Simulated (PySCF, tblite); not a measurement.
Isomers of C5H11OSi (doublet state), one GFN2-xTB conformer each. Single-point energies are computed at B3LYP/pcH-1 (PySCF, gas phase, no added dispersion term), electronic only. GFN2-xTB treats the open shell by occupation alone, and not every SCF solution was tested for stability.

**Question.** Rank them by B3LYP/pcH-1 energy, lowest first (kcal/mol).
A. `[OH:1][CH2:2][C@@H:3]1[CH2:4][CH:5][CH2:6][SiH2:7]1` (doublet state) with H–O1–C2–C3 -54°, O1–C2–C3–C4 -58°, C2–C3–C4–C5 -156°, C3–C4–C5–C6 48°, C4–C5–C6–Si7 -40°, C5–C6–Si7–C3 16°
B. `[CH3:1][C@@H:2]1[CH:3][CH2:4][CH2:5][SiH2:6][O:7]1` (doublet state) with C1–C2–C3–C4 -77°, C2–C3–C4–C5 -61°, C3–C4–C5–Si6 53°, C4–C5–Si6–O7 -38°
C. `[CH2:1]=[CH:2][O:3][SiH2:4][CH2:5][CH:6][CH3:7]` (doublet state) with C1–C2–O3–Si4 1°, C2–O3–Si4–C5 179°, O3–Si4–C5–C6 -63°, Si4–C5–C6–C7 -81°
D. `[CH2:1][SiH:2]1[CH2:3][CH2:4][O:5][CH2:6][CH2:7]1` (doublet state) with H–C1–Si2–C3 -56° and 124°, C1–Si2–C3–C4 161°, Si2–C3–C4–O5 -58°, C3–C4–O5–C6 72°, C4–O5–C6–C7 -72°
E. `[SiH3:1][O:2][C@H:3]1[CH2:4][CH:5][CH2:6][CH2:7]1` (doublet state) with Si1–O2–C3–C4 179°, O2–C3–C4–C5 92°, C3–C4–C5–C6 8°, C4–C5–C6–C7 14°, C5–C6–C7–C3 -31°
F. `[CH3:1][C@@H:2]1[CH2:3][CH:4][CH2:5][SiH2:6][O:7]1` (doublet state) with C1–C2–C3–C4 -175°, C2–C3–C4–C5 73°, C3–C4–C5–Si6 -60°, C4–C5–Si6–O7 37°
G. `[CH3:1][C@@:2]1([OH:3])[CH2:4][CH2:5][C@@H:6]1[SiH2:7]` (doublet state) with C1–C2–O3–H 57°, C5–C6–Si7–H -171° and -36°, C1–C2–C4–C5 107°, C2–C4–C5–C6 11°, C4–C5–C6–Si7 100°, C1–C2–C6–C5 -106°
H. `[CH3:1][C@@:2]1([OH:3])[CH2:4][CH2:5][C:6]1[SiH3:7]` (doublet state) with C1–C2–O3–H -60°, C1–C2–C4–C5 108°, C2–C4–C5–C6 8°, C4–C5–C6–Si7 159°, C1–C2–C6–C5 -108°

**Answer.** F (0.0), B (5.1), E (14.3), C (15.6), D (24.4), A (31.2), G (42.1), H (45.0).

As drawn, the lowest has an Si–O bond, which the highest lacks; the highest has a four-membered ring and an O–H bond, which the lowest lacks. Neighbours under 5.0 kcal/mol apart ([SiH3]O[C@H]1C[CH]CC1 and C=CO[SiH2]C[CH]C; C[C@@]1(O)CC[C@@H]1[SiH2] and C[C@@]1(O)CC[C]1[SiH3]) can change places with a better method, another conformer or zero-point energy. GFN2-xTB itself gives, in the same order: 2.0, 8.0, 0.0, 30.1, 57.1, 51.9, 39.6, 46.9. GFN2-xTB puts [SiH3]O[C@H]1C[CH]CC1 lowest instead; measured from each level's own lowest isomer, the values differ by up to 32.7 kcal/mol ([CH2][SiH]1CCOCC1: 57.1 against 24.4).

**Question.** What happens when harmonic zero-point energies from GFN2-xTB frequencies are added?

**Answer.** 
| SMILES | ZPE (kcal/mol) | electronic (kcal/mol) | with ZPE (kcal/mol) |
| --- | --- | --- | --- |
| C[C@@H]1C[CH]C[SiH2]O1 | 91.2 | 0.0 | 0.0 |
| C[C@@H]1[CH]CC[SiH2]O1 | 90.8 | 5.1 | 4.7 |
| [SiH3]O[C@H]1C[CH]CC1 | 89.0 | 14.3 | 12.0 |
| C=CO[SiH2]C[CH]C | 88.1 | 15.6 | 12.4 |
| [CH2][SiH]1CCOCC1 | 91.2 | 24.4 | 24.4 |
| OC[C@@H]1C[CH]C[SiH2]1 | 90.2 | 31.2 | 30.1 |
| C[C@@]1(O)CC[C@@H]1[SiH2] | 91.4 | 42.1 | 42.2 |
| C[C@@]1(O)CC[C]1[SiH3] | 88.1 | 45.0 | 41.8 |

The zero-point energies span 3.3 kcal/mol. The lowest isomer stays, but the order above it changes.

Wall times with 18 atoms in the input: PySCF (8 runs), 87 s to 2.4 min each. They ran on one thread of various AMD EPYC and Arm Neoverse processors. Each time covers all that its run computed. The hosts were shared, so the times are rough.
